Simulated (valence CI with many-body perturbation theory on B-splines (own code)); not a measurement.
## Bh¹⁰¹⁺: magnetic and hyperfine properties of the levels

Computed by valence CI with perturbative core correlation (CI+MBPT): four valence electrons over a frozen Dirac-Fock core [He], radial functions for each j: 11 s, 11 p, 9 d, 7 f, 5 g, 2 h, 1 i, with the one-electron correlation potential Σ1, the two-electron term Σ2, the three-electron term Σ3, Breit, model QED; selected CI, second order for the rest (own B-spline code, finite nucleus).

No measured spectrum was set against this ion. As an estimate, large intervals hold to a few tenths of a per cent, small ones and those within an open d or f shell to about a per cent. Among the levels kept, up to 280 cm⁻¹ of a level comes from second order outside the variational space, and about a tenth of that is noise between levels of different J, which matters for small intervals.

A/g_I is the dipole constant over the nuclear g factor μ/I (μ in nuclear magnetons, uniformly magnetised nucleus), B/Q the quadrupole constant per barn. Both hold the static response of the core; the bare values leave it out. Large factors of s and p1/2 electrons are usually good to 5 to 10 %; those of open d and f shells near neutrality can be off by tens of per cent, and small factors of p3/2, d and f electrons come from cancelling terms and can be off by a factor of two or in sign, in half-filled shells by more. B is blank for J = 1/2, where it vanishes, and for nearly pure S terms. Energies count from the lowest level. Levels with J = 0 are left out.

Levels are named by their leading jj configuration (3d3/2^4 stands for four electrons in 3d with j = 3/2), which in mixed levels can hold well under half, so a name can repeat and another be missing. Letters in brackets count levels of one name in rising energy.

| Level | E (eV) | g | A/g_I (MHz) | A/g_I bare | B/Q (MHz/b) | B/Q bare |
| --- | --- | --- | --- | --- | --- | --- |
| (2s^2 2p1/2 2p3/2) J=1 | 8703 | 1.433 | -1.45e+07 | -1.44e+07 | 3130000 | 3130000 |
| (2s^2 2p1/2 2p3/2) J=2 | 8714 | 1.078 | 2.03e+07 | 2.03e+07 | 6130000 | 6130000 |
| (2s 2p1/2^2 2p3/2) J=2 | 9252 | 1.419 | 4.83e+07 | 4.80e+07 | 6170000 | 6170000 |
| (2s 2p1/2^2 2p3/2) J=1 | 9406 | 1.093 | -4.27e+07 | -4.21e+07 | 3280000 | 3290000 |
| (2s^2 2p3/2^2) J=2 | 17518 | 1.253 | 2900000 | 2960000 | 126000 | 127000 |
| (2s 2p1/2 2p3/2^2) J=2 [a] | 17931 | 1.508 | 3.12e+07 | 3.09e+07 | 398000 | 398000 |
| (2s 2p1/2 2p3/2^2) J=3 | 17971 | 1.240 | 4.50e+07 | 4.47e+07 | -9220 | -9280 |
| (2s 2p1/2 2p3/2^2) J=2 [b] | 18147 | 0.994 | -4450000 | -4180000 | -275000 | -276000 |
| (2s 2p1/2 2p3/2^2) J=1 [a] | 18148 | 1.273 | -5.43e+07 | -5.38e+07 | -1530000 | -1530000 |
| (2s 2p1/2 2p3/2^2) J=1 [b] | 18155 | 1.215 | 1.23e+08 | 1.22e+08 | 1200000 | 1200000 |
| (2p1/2^2 2p3/2^2) J=2 | 18729 | 1.257 | 2740000 | 2870000 | 124000 | 124000 |
| (2s^2 2p1/2 3s) J=1 | 26652 | 1.247 | 6.33e+07 | 6.30e+07 | -27300 | -27300 |
| (2s^2 2p1/2 3p1/2) J=1 | 26797 | 0.578 | 4.76e+07 | 4.76e+07 | -6300 | -6310 |
| (2s 2p3/2^3) J=2 | 26861 | 1.404 | 4.88e+07 | 4.84e+07 | -6340000 | -6350000 |
| (2s 2p3/2^3) J=1 | 27014 | 1.103 | -4.31e+07 | -4.26e+07 | -2980000 | -2980000 |
| (2s 2p1/2^2 3s) J=1 | 27170 | 1.926 | 1.20e+08 | 1.19e+08 | 4980 | 4980 |
| (2s 2p1/2^2 3p1/2) J=1 | 27338 | 1.257 | 1.04e+08 | 1.03e+08 | -9770 | -9770 |
| (2p1/2 2p3/2^3) J=1 | 27501 | 1.433 | -1.48e+07 | -1.46e+07 | -3130000 | -3130000 |
| (2p1/2 2p3/2^3) J=2 | 27513 | 1.075 | 2.03e+07 | 2.03e+07 | -6380000 | -6390000 |
| (2s^2 2p1/2 3p3/2) J=2 | 29414 | 1.110 | 1.89e+07 | 1.89e+07 | 2060000 | 2060000 |
| (2s^2 2p1/2 3p3/2) J=1 | 29417 | 1.488 | -1.70e+07 | -1.70e+07 | 1040000 | 1040000 |
| (2s^2 2p1/2 3d3/2) J=2 | 29516 | 0.708 | 1.86e+07 | 1.86e+07 | 401000 | 403000 |
| (2s^2 2p1/2 3d3/2) J=1 | 29544 | 0.821 | -1.76e+07 | -1.75e+07 | 198000 | 199000 |
| (2s 2p1/2^2 3p3/2) J=2 | 29936 | 1.447 | 4.64e+07 | 4.60e+07 | 2040000 | 2050000 |
| (2s 2p1/2^2 3p3/2) J=1 | 29951 | 1.148 | -4.53e+07 | -4.48e+07 | 1050000 | 1050000 |
| (2s 2p1/2^2 3d3/2) J=1 | 30042 | 0.480 | -4.58e+07 | -4.54e+07 | 193000 | 194000 |
| (2s 2p1/2^2 3d3/2) J=2 | 30044 | 1.052 | 4.68e+07 | 4.64e+07 | 381000 | 383000 |
| (2s^2 2p1/2 3d5/2) J=3 | 30083 | 1.064 | 1.23e+07 | 1.23e+07 | 365000 | 366000 |
| (2s^2 2p1/2 3d5/2) J=2 | 30083 | 1.275 | -1.13e+07 | -1.13e+07 | 324000 | 325000 |
| (2s 2p1/2^2 3d5/2) J=3 | 30593 | 1.290 | 3.11e+07 | 3.08e+07 | 361000 | 362000 |
| (2s 2p1/2^2 3d5/2) J=2 | 30617 | 1.043 | -3.07e+07 | -3.04e+07 | 290000 | 291000 |
| (2s^2 2p3/2 3s) J=2 | 35507 | 1.428 | 1.58e+07 | 1.57e+07 | 6350000 | 6360000 |

The run behind this took 2.7 min (wall time) on one thread of Arm Neoverse V2. The host was shared with other jobs, which can slow a run.
